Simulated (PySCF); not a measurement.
Results of a calculation; reference values are marked as such.
Si2GeH8N2F

Si2GeH8N2F is a small molecule (built as: Ge site whose three back bonds go to NHSiH3, NHSiH3, F), neutral, doublet. The structure, one conformer, was relaxed in the gas phase by PBE0-D3(BJ)/def2-SVP. No frequency run checks that it is a minimum.

SMILES: [F][Ge]([NH][SiH3])[NH][SiH3]

| atom | x (Å) | y (Å) | z (Å) |
| --- | --- | --- | --- |
| Ge1 | 0.150 | -1.675 | -0.624 |
| N2 | 1.073 | -0.102 | -0.839 |
| Si3 | 2.053 | 0.710 | 0.360 |
| N4 | -1.382 | -1.183 | 0.238 |
| Si5 | -1.875 | 0.480 | 0.479 |
| F6 | -0.208 | -2.114 | -2.287 |
| H7 | 1.285 | 0.083 | -1.819 |
| H8 | 1.764 | 2.176 | 0.380 |
| H9 | 3.518 | 0.533 | 0.114 |
| H10 | 1.704 | 0.105 | 1.679 |
| H11 | -1.951 | -1.919 | 0.642 |
| H12 | -1.968 | 1.221 | -0.813 |
| H13 | -3.221 | 0.432 | 1.127 |
| H14 | -0.948 | 1.238 | 1.377 |

EPR values by unrestricted B3LYP, IGLO-III on F N Si, def2-TZVP-core on Ge, pcH-1 on H (-core: s and p functions uncontracted, three tight s functions added).

Task: Predict g and the largest hyperfine couplings. Where does the spin sit?

Result: g = 1.9933, 2.0024, 2.0027. The spin sits on Ge1 (68 %, bonded to 1 F + 2 N) by Mulliken populations.
| atom | isotope | isotropic (MHz) | dipolar, principal values (MHz) |
| --- | --- | --- | --- |
| F6 | 19F | 264.2 | -152.1, -149.1, 301.2 |
| Ge1 | 73Ge | -419.2 | -43.2, 21.2, 22.0 |
| N4 | 14N | 44.1 | -6.8, -6.6, 13.4 |
| N2 | 14N | 21.8 | -8.1, -8.0, 16.1 |
| H11 | 1H | -9.8 | -9.9, -3.1, 13.0 |
| H7 | 1H | -6.4 | -10.3, -2.0, 12.3 |

Task: How do the isotropic couplings move with BHandHLYP?

Result: F6 264.2 to 293.2 MHz, Ge1 -419.2 to -444.5 MHz, N4 44.1 to 44.2 MHz, N2 21.8 to 24.3 MHz.

Hyperfine couplings lack scalar relativity, which matters from Cu on.

Run times: of two timed runs behind this (inputs of 14 atoms), the shorter needed 4.1 min of wall time and the longer 4.2 min, on one thread of Arm Neoverse V1. The hosts were shared, so the times are rough.
